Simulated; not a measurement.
Reactions of `C[CH2][SbH][SiH3]`.

Gas-phase electronic energies from the program, PBE0-D4/def2-TZVP geometries. CCSD(T)/CBS adds triple-zeta CCSD(T) − MP2 to the extrapolated MP2 energy (def2 sets, frozen cores). This one scheme is used for every species. Functionals use def2-TZVPP. def2 core potentials past Kr. For Sb outer-core shells are correlated without core-valence functions, which leaves a few kJ/mol of doubt a bond. Each species was taken in one conformer, which may not be the lowest.

```tsv
reaction	ωB97M-V (eV)	CCSD(T)/CBS(def2) (eV)
`C[CH2][SbH][SiH3]` + `O=CO` → `CCOC=O` + `[SiH3][SbH2]`	0.36	0.45
`C[CH2][SbH][SiH3]` + `CNCS` → `CNCS[SiH3]` + `C[CH2][SbH2]`	-0.37	-0.32
`C[CH2][SbH][SiH3]` + `OBCl` → `C[CH2][SbH][OH]` + `[SiH3]BCl`	2.05	1.99
`C[CH2][SbH][SiH3]` + NH₃ → `[NH2][SbH][SiH3]` + `CC`	-0.01	0.05
`C[CH2][SbH][SiH3]` + `C=C(F)[SiH3]` → `[F][SbH][SiH3]` + `C=C([SiH3])CC`	-0.94	-0.96
`C[CH2][SbH][SiH3]` + `C#CN` → `C#CN[SiH3]` + `C[CH2][SbH2]`	-0.20	-0.15
`C[CH2][SbH][SiH3]` + `NCS` → `CCNCS` + `[SiH3][SbH2]`	0.22	0.31
`C[CH2][SbH][SiH3]` + `C1N[SiH2]1` → `CN1C[SiH2]1` + `[CH3][SbH][SiH3]`	0.19	0.22
`C[CH2][SbH][SiH3]` + `[SiH3]SC[SiH2]Cl` → `[SiH3][S][SbH][SiH3]` + `CCC[SiH2]Cl`	-1.02	-1.01
`C[CH2][SbH][SiH3]` + CH₃SH → `CS[SiH3]` + `C[CH2][SbH2]`	-0.26	-0.21
```

Largest T1 diagnostic: 0.016, for `O=CO`.

Wall times of runs on species here (4 to 15 atoms): PBE0-D4/def2-TZVPP single point (28 runs), 0.35 to 6 s each; PBE0-D4/def2-TZVP vibrational analysis (22 runs), 7.5 s to 5.6 min each. They ran on 2 to 4 threads of various AMD EPYC, Arm Neoverse and Intel Xeon processors (where recorded). Some hosts were shared with other jobs. The program was a development build.
